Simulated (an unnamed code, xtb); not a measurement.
Final energies of C2H4OSi (drawn as OC1=C[SiH2]1), multiplicity 1 in kcal/mol relative to the start "positions of O1 and C3 exchanged", each level at its own relaxed geometry (xtb for GFN2-xTB, else the unnamed code in def2-TZVP; correlated levels with the program's default frozen cores; the unnamed code runs restricted). A star marks a level that ends at another structure (bonds, symmetry or shape) than MP2. These are local relaxations, not a global search.

MP2 started from a stationary point reached with PBE0/def2-TZVP, and so inherits that basin.

The structure taken as zero, at frozen-core MP2/def2-TZVP:

```xyz
8

O     -0.6311     1.6639     0.4273
C      0.8806    -0.6262    -0.0304
C      1.9819    -1.1544     0.0168
Si    -0.7816     0.1153    -0.1202
H      2.9458    -1.6077     0.0611
H     -1.4291     2.2018     0.4451
H     -1.2561     0.0772    -1.5187
H     -1.7102    -0.6698     0.7187
```
Charge 0, spin multiplicity 1.

```json
[
 {"start": "positions of O1 and C3 exchanged", "ends at MP2 as": "C#C[SiH2]O (Cs)", "GFN2-xTB": "0.0", "PBE": "0.0", "PBE0": "0.0", "MP2": "0.0"},
 {"start": "every atom displaced at random, sigma 0.10 A", "ends at MP2 as": "same bonds (Cs)", "GFN2-xTB": "47.7", "PBE": "31.2", "PBE0": "32.7", "MP2": "45.0"},
 {"start": "H5 moved onto C2", "ends at MP2 as": "O=C1C[SiH2]1 (Cs)", "GFN2-xTB": "23.6*", "PBE": "-0.4*", "PBE0": "33.0", "MP2": "46.6"}
]
```

* H5 moved onto C2, GFN2-xTB: O=CC=[SiH2] (Cs).
* H5 moved onto C2, PBE: O=C=C[SiH3] (Cs).
